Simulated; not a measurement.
All-electron atom: K4+ in [Ne] 3s2 3p2 4p1 (not the ground configuration). Calculated with a radial shooting solver on a logarithmic mesh with Libxc functionals: non-relativistic Kohn-Sham, LDA (Slater exchange, VWN5 correlation), spin-unpolarised, spherical densities, point nucleus.

Unscreened Slater integrals over Kohn-Sham orbitals (eV). Empty in this configuration: 3d.

F0(4p,4p): 8.6122
F2(4p,4p): 4.5587
F0(4p,3p): 10.876
F2(4p,3p): 3.0871
G0(4p,3p): 0.83374
G2(4p,3p): 1.0227
F0(4p,3s): 10.949
G1(4p,3s): 1.0085
F0(4p,2p): 12.366
F2(4p,2p): 1.2729
G0(4p,2p): 0.48729
G2(4p,2p): 0.52727
F0(4p,3d): 10.736
F2(4p,3d): 3.2619
G1(4p,3d): 1.1709
G3(4p,3d): 1.1406
F0(3p,3p): 20.294
F2(3p,3p): 10.325
F0(3p,3s): 20.742
G1(3p,3s): 13.874
F0(3p,2p): 27.359
F2(3p,2p): 5.5635
G0(3p,2p): 2.2763
G2(3p,2p): 2.3439
F0(3p,3d): 19.520
F2(3p,3d): 9.6851
G1(3p,3d): 11.915
G3(3p,3d): 7.4120
F0(3s,3s): 21.235
F0(3s,2p): 28.080
G1(3s,2p): 2.4274
F0(3s,3d): 19.954
G2(3s,3d): 9.2868
F0(2p,2p): 71.180
F2(2p,2p): 33.225
F0(2p,3d): 25.193
F2(2p,3d): 4.8871
G1(2p,3d): 3.5179
G3(2p,3d): 1.9918
F0(3d,3d): 18.935
F2(3d,3d): 9.3806
F4(3d,3d): 5.9754

Derived for the open shells (J is the average intra-shell exchange parameter used in DFT+U). 3p: J = F2/5 = 2.065 eV; in LS coupling 1D lies 6 F2/25 = 2.478 eV above 3P. 4p: J = F2/5 = 0.9117 eV.

The run behind this took 0.06 s of wall time on one thread of Arm Neoverse V2. The host was shared, so the time is rough.
